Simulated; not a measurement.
Reactions of C₂H₄ClFSi, SMILES `FC1C[SiH]1Cl`.

Computed with an electronic-structure code on PBE0-D4/def2-TZVP structures; ΔE is electronic, products minus reactants. CCSD(T)/CBS adds triple-zeta CCSD(T) − MP2 to the extrapolated MP2 energy (def2 sets, frozen cores). This one scheme is used for every species, atoms too. Functionals use def2-TZVPP. No spin–orbit coupling; open shells (•) take unrestricted orbitals. Spin–orbit coupling would lower the free atoms: a little for C, Cl, F, Si. Bonds to Br are less sure, by a few kJ/mol each and by 10 to 20 or more in all where they break to atoms, as the def2 sets lack core-valence functions. Scalar relativity is left out up to krypton.

```tsv
reaction	PBE-D4 (eV)	CCSD(T)/CBS(def2) (eV)
`F[C@H]1C[Si@@H]1Cl` + CH₄ → `C[Si@H]1C[C@H]1F` + HCl	0.96	0.97
`F[C@H]1C[Si@@H]1Cl` + BH₃ → `B[C@H]1C[Si@H]1Cl` + H–F	-1.69	-1.74
`F[C@H]1C[Si@@H]1Cl` + H₂ → `FC1C[SiH2]1` + HCl	0.75	0.74
`F[C@H]1C[Si@@H]1Cl` → 2 C• + Cl• + F• + 4 H• + Si•	34.86	33.91
`F[C@H]1C[Si@@H]1Cl` + HBr → `F[C@H]1C[Si@@H]1Br` + HCl	0.00	-0.01
`F[C@H]1C[Si@@H]1Cl` + H–F → `F[C@H]1C[Si@@H]1F` + HCl	-0.24	-0.29
`F[C@H]1C[Si@@H]1Cl` + BH₃ → `B[Si@@H]1C[C@H]1F` + HCl	0.58	0.86
`F[C@H]1C[Si@@H]1Cl` + SiH₄ → `F[C@H]1C[Si@H]1[SiH3]` + HCl	0.68	0.81
`F[C@H]1C[Si@@H]1Cl` + H₂ → `Cl[SiH]1CC1` + H–F	-1.13	-1.33
`F[C@H]1C[Si@@H]1Cl` → `F[C@H]1[SiH2][C@@H]1Cl`	1.59	1.68
```

Largest T1 diagnostic: 0.017, for `B[Si@@H]1C[C@H]1F`.

Wall times of runs on species here (2 to 12 atoms): PBE-D4/def2-TZVPP single point (17 runs), 0.1 to 7.5 s each; CCSD(T)/def2-TZVPP single point (17 runs), 0.1 s to 3.5 min each. They ran on 2 to 4 threads of various AMD EPYC, Arm Neoverse and Intel Xeon processors (where recorded). Some hosts were shared with other jobs. The program was a development build.
